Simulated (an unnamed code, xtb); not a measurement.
PBE against B3LYP (VWN5) for Si(OH)4 (SMILES O[Si](O)(O)O), multiplicity 1. Each level is taken at its own relaxed geometries (xtb for GFN2-xTB; the unnamed code for the rest; where no basis is named, def2-TZVP; DFT functionals carry a dispersion term only where D3 is named).

The structure compared is the lowest at B3LYP (VWN5) among those that both levels reach and that pass the checks made (modes over 15 cm⁻¹, clear bonding, no singlet with degenerate open orbitals and, where defined, T1 under 0.022 for singlets or 0.03 for open shells and <S²> within 0.1 of the pure value). Its geometry at PBE:

```xyz
9

O      0.7178     1.2048    -0.8681
Si     0.0000     0.0000     0.0000
O     -1.0602     0.7406     1.0236
O     -0.6531    -1.0357    -1.1051
O      0.9956    -0.9097     0.9495
H      0.8940     2.0210    -0.3752
H     -1.3446     0.2068     1.7815
H     -1.0281    -0.6155    -1.8943
H      1.4787    -1.6124     0.4880
```
Charge 0, spin multiplicity 1.

| quantity | GFN2-xTB | PBE | B3LYP (VWN5) |
|---|---|---|---|
| planar C2v saddle (all atoms in one plane, square-planar Si; out-of-plane mode on H/O atoms) above the S4 minimum (kcal/mol) | - | 49.1 | ___ |
| O[Si](O)(O)O (Cs) above O[Si](O)(O)O (S4) [another conformation, H–O–Si–O torsions 0/44/50/57/59/68° against 37/81°] (kcal/mol) | - | 1.7 | ___ |
| O[Si](O)(O)O (S4) above O[Si](O)(O)O (S4) [another conformation or arrangement] (kcal/mol) | - | 1.8 | ___ |
| mean O–H bond (Å) | 0.952 | 0.970 | ___ |
| mean O–Si bond (Å) | 1.625 | 1.649 | ___ |
| highest mode (cm⁻¹) | 3703 | 3768 | ___ |
| harmonic zero-point energy (kcal/mol) | 34.80 | 35.19 | ___ |

Task: Estimate the withheld B3LYP (VWN5) values from the levels shown.

Result: 
- planar C2v saddle (square-planar Si) above the S4 minimum (kcal/mol), B3LYP (VWN5): 54.4
- O[Si](O)(O)O (Cs) above O[Si](O)(O)O (S4) [another conformation, H–O–Si–O torsions 0/44/50/57/59/68° against 37/81°] (kcal/mol), B3LYP (VWN5): 1.8
- O[Si](O)(O)O (S4) above O[Si](O)(O)O (S4) [another conformation or arrangement] (kcal/mol), B3LYP (VWN5): 2.1
- mean O–H bond (Å), B3LYP (VWN5): 0.961
- mean O–Si bond (Å), B3LYP (VWN5): 1.636
- highest mode (cm⁻¹), B3LYP (VWN5): 3870
- harmonic zero-point energy (kcal/mol), B3LYP (VWN5): 36.09

PBE − B3LYP (VWN5): planar C2v saddle (square-planar Si) above the S4 minimum (kcal/mol) -5.3; O[Si](O)(O)O (Cs) above O[Si](O)(O)O (S4) [another conformation, H–O–Si–O torsions 0/44/50/57/59/68° against 37/81°] (kcal/mol) -0.1; O[Si](O)(O)O (S4) above O[Si](O)(O)O (S4) [another conformation or arrangement] (kcal/mol) -0.3; mean O–H bond (Å) +0.009; mean O–Si bond (Å) +0.013; highest mode (cm⁻¹) -102; harmonic zero-point energy (kcal/mol) -0.91.

A dash: that level gave no like point that passes the checks.

Energy differences are electronic, without zero-point terms. The ab initio and DFT runs are restricted. Only some starts were tried; other isomers or loose complexes may lie lower. Modes are matched by rank, not by symmetry. 

B3LYP (VWN5) is itself an approximate functional, so these are differences between two approximations. Differences are taken before rounding.
Bonds are judged by distance (1.2 times the sum of covalent radii, 1.32 for bridging hydrogen, 1.5 where pieces are held stiffly; atoms across a flat four-ring of two O, N, S or halogen bridges, and doubly bridged s-block atoms, are not joined).
